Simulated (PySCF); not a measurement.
C4H12Ge (SMILES CC(C)[CH2][GeH3]), singlet, at a GFN2-xTB geometry.

Here is a job for PySCF.
```python
from pyscf import gto, scf, dft

mol = gto.M(
    atom='''
Ge    1.19204730    0.56714476   -0.05754356
C    -0.14291499   -0.40813352    1.02478555
C    -1.47181421   -0.75171789    0.35417463
C    -1.27787032   -1.78595875   -0.74868490
C    -2.14060935    0.49817568   -0.20427519
H     2.47695911    0.63797260    0.70755841
H     1.51822983   -0.07475567   -1.36893037
H     0.79742154    1.98087734   -0.34754028
H    -0.33651492    0.20244411    1.91116398
H     0.32633876   -1.32831449    1.38212088
H    -2.13107858   -1.18576940    1.11818937
H    -0.64106043   -1.38068517   -1.53369694
H    -2.23428227   -2.05938865   -1.18936037
H    -0.81099573   -2.68634650   -0.35444740
H    -1.53940228    0.90778741   -1.01628749
H    -2.24171535    1.25754145    0.56886375
H    -3.13015973    0.26581165   -0.59224003
''',
    basis='sto-3g',
    verbose=4,
)

mf = dft.RKS(mol)
mf.xc = 'b3lyp'
mf.disp = 'd3bj'
mf.kernel()
```

Problem. Give the Mulliken (on the basis functions themselves) charges in atom order at the level B3LYP-D3BJ/STO-3G (PySCF).

Solution. Ge1 0.42, C2 -0.26, C3 -0.04, C4 -0.23, C5 -0.23, H6 -0.10, H7 -0.10, H8 -0.10, H9 0.07, H10 0.07, H11 0.07, H12 0.07, H13 0.07, H14 0.07, H15 0.07, H16 0.07, H17 0.07

Problem. What total energy does B3LYP-D3BJ/STO-3G give?

Solution. -2210.8695 Eh

Problem. Roughly what does it cost on one core?

Solution. about 12 core-seconds (a rough figure).
